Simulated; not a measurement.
Trial structure: HfOF2, start shape: T-shaped, trans F/F.

```xyz
4

Hf    -0.5647     0.0000     0.0000
F     -0.5647     0.0000     2.4160
F     -0.5647     0.0000    -2.4160
O      1.6940     0.0000     0.0000
```
Charge 0, spin multiplicity 1.

What does the optimisation end at, by PBE0-D3(BJ)/def2-TZVP with def2 ECPs, restricted?

After 9 energy evaluations the energy has fallen by 169.1 kcal/mol and the intended bonds are there, in a shape that is trigonal planar. The end point (C2v): first-order saddle, 84i cm⁻¹. The lowest imaginary mode moves mainly O4, F2, F3. The symmetry of the start probably held the run here.
Displaced along the imaginary mode, the structure relaxes by a further 1.66 kcal/mol and now the bonds are those of the previous point, in a shape that is pyramidal, angles summing to 338° (now against before: sorted bond angles differing by up to 13°). The end point (Cs): minimum.

Final distances Hf1–F2 1.928 Å, Hf1–F3 1.928 Å, Hf1–O4 1.754 Å; angles at Hf1 111, 111, 117°.

Spin–orbit coupling is left out, which matters for heavy atoms. Bonds are judged by distance (1.2 times the sum of covalent radii, 1.32 for bridging hydrogen, 1.5 where pieces are held stiffly; atoms across a flat four-ring of two O, N, S or halogen bridges, and doubly bridged s-block atoms, are not joined).
